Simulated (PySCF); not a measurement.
PySCF was given this input:
```python
from pyscf import gto, scf, dft

mol = gto.M(
    atom='''
C     0.031253    1.181916   -0.338547
O     0.244578    0.109335    0.472470
C    -0.155948   -1.132882   -0.040575
H     0.251414    2.121788    0.125724
H    -0.688309    1.107007   -1.134827
H     0.026173   -1.870495    0.739352
H    -1.220492   -1.130349   -0.301951
H     0.422761   -1.396837   -0.933325
''',
    basis='cc-pvdz',
    charge=0,
    spin=1,
    verbose=4,
)

mf = dft.UKS(mol)
mf.xc = 'b3lyp'
mf.kernel()
mf.analyze()
```

### Question
What does this run give for the total energy, nuclear repulsion energy, HOMO energy?

### Answer

| Item | Value |
|---|---|
| total energy | -154.3686 Eh |
| nuclear repulsion energy | 77.5474 Eh |
| HOMO energy | -4.58 eV |

These values belong to the state on which the SCF converged, which isn't shown to be the lowest.
